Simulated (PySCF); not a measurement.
**Ions at one geometry of Ra(ox)**

PySCF 2.14.0, RKS PBE0, Ra CRENBL with ECP78, O def2-SVP, C def2-SVP; non-relativistic Hamiltonian with scalar-relativistic core potentials where named; density fitting; no spin-orbit coupling; singlets restricted, open shells unrestricted. The geometry is relaxed for charge 0, singlet, vacuum:

```xyz
7

Ra    0.0000    0.0000   -0.5947
O     1.3276    0.0000    1.3959
O    -1.3276    0.0000    1.3959
C     0.7932    0.0000    2.5967
C    -0.7932    0.0000    2.5967
O     1.3942    0.0000    3.6392
O    -1.3942    0.0000    3.6392
```

Energies count from the relaxed state; an electron taken off or put on is at rest in vacuum. Charges and spins are Mulliken's.

| state | energy (eV) | spin squared | charge on Ra1 (e) | spin on Ra1 (e) | dipole about the centre of mass (D) |
| --- | --- | --- | --- | --- | --- |
| charge 0, singlet, vacuum | 0.00 | 0.00 | 1.23 | 0.00 | 16.38 |
| charge -1, doublet, vacuum | -1.33 | 0.75 | 0.33 | 1.00 | 7.67 |

Task: What does the state charge +1, doublet, vacuum give?

Result: energy (eV) 7.69, spin squared 0.76, charge on Ra1 (e) 1.52, spin on Ra1 (e) 0.00, dipole about the centre of mass (D) 7.90.

With an electron taken off (doublet) the charges change, summed by element, by Ra +0.29 e, O +0.52 e, C +0.19 e. The vertical ionisation energy is 7.69 eV, against −ε(HOMO) = 5.61 eV of the relaxed state. The level lies 2.1 eV too high, as is usual for semilocal functionals and global hybrids, which keep a self-interaction error.

With an electron put on (doublet) the charges change, summed by element, by Ra -0.89 e, O -0.08 e, C -0.02 e. The vertical electron affinity is 1.33 eV, against −ε(LUMO) = 2.36 eV of the relaxed state. The basis has no diffuse functions, which an added electron needs.

Open shells may have lower solutions than those found.

Cost: 4 timed runs behind this (inputs of 7 atoms) took 3.9 to 37 s of wall time each, on 2 threads of Arm Neoverse V1. The hosts were shared, so the times are rough.
